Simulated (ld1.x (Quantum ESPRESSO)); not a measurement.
lawrencium (Lr): excitation energies, all-electron against PAW

ld1.x (Quantum ESPRESSO) 7.5 input, shortened:

```
&input
   title='Lr', zed=103., rel=2, dft='PBE', iswitch=3,
   config='[Rn] 5f14 6d1 7s2 7p0', rel_dist='average'
 /
 &inputp
   pseudotype=3, lpaw=.true., tm=.true., lloc=-1, rcloc=2.65,
   nlcc=.false.,
   which_augfun='BESSEL', rmatch_augfun=1.60
 /
6
6S  1  0   2.00   0.00  1.50  1.70  0.0
7S  2  0   2.00   0.00  1.50  1.70  0.0
6P  2  1   6.00   0.00  2.05  2.75  0.0
7P  3  1   0.00   0.00  2.05  2.75  0.0
6D  3  2   1.00   0.00  2.30  3.10  0.0
6D  3  2   0.00   1.25  2.30  3.10  0.0
 &test
   configts(1)='6s2 6p6 6d1 7s2 7p0'
 /
```

Open shells are filled in proportion to 2j + 1 (rel_dist='average').

Energies are relative to the spin-unpolarised reference configuration 6s2 6p6 6d1 7s2 7p0; without spin polarisation the order of configurations can differ from experiment. Not all tests gave a result: 1 of 7 tests not solved or not reliable. Left out of the table: 6s1 6p6 6d1 7s2 7p0 (solver errors, printed error -618 eV). The frozen-core shift is the all-electron ΔE with the core orbitals held at their reference shape minus the fully relaxed ΔE.

```
valence configuration  charge  ΔE all-electron (eV)  error AE − PS (meV)  frozen-core shift (meV)
  6s2 6p6 6d1 7s1 7p0      +1                 8.006                 +9.0                     +5.3
  6s2 6p6 6d1 7s0 7p0      +2                22.206                 -0.4                      +40
  6s2 6p6 6d0 7s0 7p0      +3                41.204                 -199                     +234
  6s2 6p6 6d2 7s1 7p0       0                 3.876                 +0.1                     +1.9
  6s2 6p6 6d0 7s2 7p0      +1                 4.500                  -14                      +22
6s2 6p6 6d1 7s1.5 7p0    +0.5                 3.280                 +2.5                     +0.8
```

Levels in the configuration 6s2 6p6 6d0 7s2 7p0:

| level | all-electron (eV) | pseudo (eV) |
| --- | --- | --- |
| 6s j=1/2 | -78.512 | -78.720 |
| 6p j=1/2 | -52.230 | -52.407 |
| 6p j=3/2 | -33.713 | -33.848 |
| 7s j=1/2 | -11.472 | -11.484 |

These tests converged, but a pseudo level misses the all-electron one widely, so the file describes the atom poorly there or has found another state: 6s2 6p6 6d0 7s0 7p0: empty 7p by 3.2 eV.

The ghost test of this file was not conclusive.

Run time: the calculation behind this took 7.2 s on one thread (processor not recorded).
